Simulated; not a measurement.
Ideal-gas functions of CH3ClMoOS2 (`C[O][Mo](=[S])(=[S])[Cl]`) at 800 K and 1 bar, from a frequency run at PBE0-D4/def2-TZVP.

Molar mass 226.56 g/mol, point group C1 (symmetry number 1), electronic degeneracy 1, moments of inertia 380.632, 450.947, 492.24 u Å². Harmonic wavenumbers (cm⁻¹, unscaled): 37, 88, 106, 144, 148, 194, 225, 262, 426, 574, 592, 620, 1139, 1164, 1172, 1464, 1477, 1482, 3036, 3123, 3128.

Use S(trans) = R[1.5 ln M + 2.5 ln T − 1.1517]; rotational temperatures θ = 24.2544 K / I; S(rot) = R[ln(√π/σ · √(T³/θAθBθC)) + 1.5]; for each mode x = 1.438777 ν̃/T, S = R[x/(eˣ − 1) − ln(1 − e⁻ˣ)] and H = RT x/(eˣ − 1); 1 cm⁻¹ = 0.0119627 kJ/mol; R = 8.31446 J/(mol·K).

By hand: the entropy, in J/(mol·K).

Translation 197.0. Rotation: θ = 0.0637, 0.0538, 0.0493 K, giving 136.7. Vibration, mode by mode: 30.85, 23.65, 22.11, 19.57, 19.34, 17.11, 15.89, 14.65, 10.73, 8.41, 8.18, 7.83, 3.67, 3.54, 3.50, 2.32, 2.27, 2.26, 0.23, 0.20, 0.20, in all 216.5. Electronic 0.0. Sum 550.2 J/(mol·K).

By hand: H − E and G − E in kJ/mol, counted from the electronic energy.

Zero-point energy ½ × 20601 × 0.0119627 = 123.2; thermal vibration 72.3; translation, rotation and pV give 4 RT = 26.6. H − E = 222.1 kJ/mol, and G − E = 222.1 − 800 × 550.2/1000 = -218.1 kJ/mol.

Vibration gives 39 % of the entropy, 115.5 J/(mol·K) of it from the modes under 150 cm⁻¹: soft modes count most, and the harmonic formula is weakest for them. The sum counts one conformer and one mirror image; others add a mixing term.

Wall-clock times of runs on this molecule (9 atoms): PBE0-D4/def2-TZVP relaxation, 91 s; PBE0-D4/def2-TZVP vibrational analysis, 1.8 min. They ran on 4 threads of AMD EPYC 9R45. The hosts were shared, so the times are rough. The program was a development build.
